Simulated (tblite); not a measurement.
C₈H₁₀Si.
Numbering: `[CH:1]#[C:2][Si@:3]1([CH2:4][CH:5]=[CH2:6])[CH:7]=[CH:8][CH2:9]1` (hydrogens: H10 on C1; H11, H12 on C4; H13 on C5; H14, H15 on C6; H16 on C7; H17 on C8; H18, H19 on C9)

Geometry (GFN2-xTB, Å), atoms numbered from 1 in this order:
```xyz
19
C8H10Si angstrom
C     -0.7368    3.1577   -0.6417
C     -0.6894    1.9603   -0.5431
Si    -0.5964    0.1155   -0.4031
C      1.1541   -0.4696   -0.8974
C      2.1837    0.1998   -0.0590
C      2.8747   -0.3936    0.8976
C     -2.1093   -0.8658   -0.9810
C     -2.4557   -1.2299    0.2545
C     -1.4296   -0.6254    1.1734
H     -0.7801    4.2061   -0.7241
H      1.2280   -1.5517   -0.7944
H      1.3151   -0.2182   -1.9456
H      2.3271    1.2535   -0.2607
H      3.5992    0.1362    1.4920
H      2.7462   -1.4402    1.1235
H     -2.6172   -1.1055   -1.9003
H     -3.2910   -1.8337    0.5763
H     -0.8738   -1.3675    1.7444
H     -1.8585    0.0815    1.8812
```

All values are computed: GFN2-xTB (tblite) harmonic vibrations without scaling, gas phase. Against measured fundamentals such values can be off by several per cent, at times by over 20. One conformer, not necessarily the lowest.

Harmonic wavenumbers (cm⁻¹): 29.1, 60.3, 81.3, 102.1, 106.5, 147.6, 224.0, 266.9, 280.8, 332.4, 403.3, 486.2, 612.7, 653.4, 669.0, 680.4, 685.7, 704.0, 771.0, 791.5, 819.0, 844.6, 878.8, 882.2, 954.7, 1011.3, 1021.9, 1055.9, 1064.8, 1071.4, 1179.1, 1182.3, 1207.3, 1251.1, 1298.0, 1413.7, 1458.2, 1462.2, 1607.5, 1710.7, 2203.0, 2982.0, 2983.2, 2996.3, 3001.6, 3054.9, 3059.1, 3087.7, 3094.0, 3122.8, 3351.5.

A = 1665, B = 1103, C = 797.1 MHz; mass 134.055 u (most abundant isotopes); point group C1, symmetry number 1.

Q: Zero-point energy?

A: ½Σν̃ = 32200 cm⁻¹ = 92.06 kcal/mol.

Q: What is S at 500 K and 1 bar for an ideal gas of classical rigid rotors and harmonic oscillators?

A: Translation 43.19, rotation 31.32, vibration 57.63: S = 132.1 cal/(mol K).

Q: And Cp and H(500 K) − H(0)?

A: Cp = 59.91 cal/(mol K), of which vibrations give 51.96 (their classical limit is 51 R = 101.3); H(500 K) − H(0) = 18.02 kcal/mol without the zero-point energy, 14.04 from vibrations.

Q: Blend soft modes into free rotors: weight 1/[1 + (100 cm⁻¹/ν̃)⁴] for the oscillator and the rest for a rotor with moment μB/(μ + B), μ = h/(8π²ν), B = 10⁻⁴⁴ kg m². What vibrational entropy results?

A: 51.89 cal/(mol K) in place of 57.63, which changes −T·S at 500 K by +2.87 kcal/mol.

Q: What must be added to the electronic energy to get the Gibbs energy at 500 K and 1 bar?

A: ZPE + [H(500 K) − H(0)] − T·S = 92.06 + 18.02 − 66.06 = 44.02 kcal/mol.

Q: Which modes carry the vibrational entropy at 500 K?

A: 29.1 cm⁻¹: 6.92; 60.3 cm⁻¹: 5.47; 81.3 cm⁻¹: 4.88; 102.1 cm⁻¹: 4.43; 106.5 cm⁻¹: 4.35; 147.6 cm⁻¹: 3.70 cal/(mol K); the other 45 give 27.88 together.

Q: How do the functions run with temperature in this model?

A: 
```
 T (K)  S (cal/(mol K))  Cp (cal/(mol K))  H − H(0) (kcal/mol)  G − H(0) (kcal/mol)  ln q(vib)
    50             61.4              15.4                 0.56                -2.51       0.98
   100             74.0              21.2                 1.48                -5.92       2.71
298.15            106.0              41.7                 7.64               -23.95       9.00
373.15            116.2              49.3                11.06               -32.28      11.21
   750            159.3              74.1                34.91               -84.59      21.64
  1000            182.0              83.3                54.66              -127.33      27.81
```

q(vib) and H(0) count from the zero-point level.

Hindered rotation and anharmonicity are outside this model. Other conformers, if any are populated, would add a mixing term that is left out. The structure is chiral; the term R ln 2 for an equal mix with its mirror image is left out.

Cost: the GFN2-xTB harmonic vibrations run behind this (19 atoms in its input) took 1.3 s (wall time) on one thread of Arm Neoverse N1. The host was shared, so the time is rough.
